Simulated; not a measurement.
Stepwise reaction of `C[CH2][In]([OH])[OH]` with hydrogen, as a gas-phase model of exchange steps in deposition or etching. ΔE in kJ/mol.

Gas-phase electronic energies from the program, PBE0-D4/def2-TZVP geometries. CBS: MP2 limit from def2 TZ/QZ plus the TZ coupled-cluster correction, frozen cores. This one scheme is used for every species. Functionals use def2-TZVPP. B3LYP here is the variant with VWN-RPA as its local correlation; programs differ in this. Elements past krypton have def2 core potentials. For In outer-core shells are correlated without core-valence functions, which leaves a few kJ/mol of doubt a bond. Each species was taken in one conformer, which may not be the lowest.

```
step                                               reaction  PBE-D4  B3LYP-D4  ωB97M-V  CCSD(T)/CBS
   1  `C[CH2][In]([OH])[OH]` + H₂ → `C[CH2][InH][OH]` + H₂O    17.7      17.0     12.2         19.9
```

Question: Give the row of step 2, `C[CH2][InH][OH]` + H₂ → `C[CH2][InH2]` + H₂O. (An estimate is asked.)

Answer: the program gave:
```csv
step,reaction,PBE-D4,B3LYP-D4,ωB97M-V,CCSD(T)/CBS
2,`C[CH2][InH][OH]` + H₂ → `C[CH2][InH2]` + H₂O,28.2,26.1,20.8,29.4
```

Question: By hand: ΔE of the 2 steps together at CCSD(T)/CBS.

Answer: (19.9) + (29.4) = 49.3 kJ/mol, or 24.6 kJ/mol a step.

In ΔE each step is higher than the one before. All are uphill at CCSD(T)/CBS. PBE-D4 differs from CCSD(T)/CBS by -2.2 to -1.2 kJ/mol a step. Isolated molecules leave out the surface, adducts and barriers. Largest T1 diagnostic: 0.015.

Wall times of runs on species here (2 to 12 atoms): PBE-D4/def2-TZVPP single point (5 runs), 0.1 to 3.2 s each; B3LYP-D4/def2-TZVPP single point (5 runs), 0.1 to 6.5 s each; PBE0-D4/def2-TZVP relaxation (5 runs), 0.15 to 68 s each; PBE0-D4/def2-TZVP vibrational analysis (5 runs), 0.15 s to 3.6 min each. They ran on 2 to 4 threads of Arm Neoverse V1 or Intel Xeon Platinum 8559C (where recorded). Some hosts were shared, and the program was a development build.
